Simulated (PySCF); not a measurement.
Telling isomers of C8H16N2 apart by NMR

Single conformer, non-relativistic, isolated molecule, one averaged value for each set of equivalent atoms. Geometry from GFN2-xTB; σ from GIAO-PBE0/pcSseg-1; PySCF.

δ = σ(ref) − σ, references computed at the same level: ¹H (σref 31.72), ¹³C (σref 186.93) against TMS. Where no couplings were computed, multiplicities follow the n + 1 count of equivalent neighbours, and m marks all less simple cases (inequivalent or close neighbours, rings, F or P nearby). Shifts are as computed. Against solution values, carbons near 30 ppm lie about +3 ppm off and those near 130 ppm about +5 ppm. Of 1211 compounds with measured shifts, 218 miss one by over three times the rms of a fit or turn the order of signals round; such compounds aren't used in these exercises. OH and NH positions are gas-phase values without hydrogen bonding to other molecules.

(1) Tabulate the signals of `CC/C=N/N=C(CC)CC`, `N[C@]12CC[C@](N)(CC1)CC2` and their relative energies.

(2) What is the quickest way to tell CC/C=N/N=C(CC)CC from N[C@]12CC[C@](N)(CC1)CC2?

## Answers

(1) 
```tsv
SMILES	carbon types	δC	δH	E rel. (kcal/mol)
CC/C=N/N=C(CC)CC	1×C 1×CH 3×CH2 3×CH3	148.4, 137.3, 34.1, 33.5, 25.8, 19.0, 15.1, 14.6	6.46 (t, 1H), 2.31 (m, 2H), 2.21 (q, 2H), 2.01 (q, 2H), 1.17 (t, 3H), 1.16 (t, 3H), 1.11 (t, 3H)	41.8
N[C@]12CC[C@](N)(CC1)CC2	2×C 6×CH2	48.3, 38.4	1.53 (s, 12H), 0.40 (br s, 4H)	0.0
```

Energies are electronic energies at PBE0/pcSseg-1 on these geometries, without zero-point or thermal terms, each for the one conformer computed, which needn't be the lowest.

(2) Count the carbon signals: 8 against 2. The first has a C=N carbon (C) at 148.4 ppm, the second a fully substituted sp3 carbon bonded to N (C) at 48.3 ppm. In the proton spectra the most deshielded non-exchanging signals are 6.46 (t, 1H) and 1.53 (s, 12H).

Run times: of two timed runs behind this (PBE0/pcSseg-1 NMR shielding; inputs of 26 atoms), the shorter took 59 s of wall time and the longer 63 s, on one thread of Arm Neoverse V1 or Arm Neoverse V2. The hosts were shared with other jobs, which can slow a run.
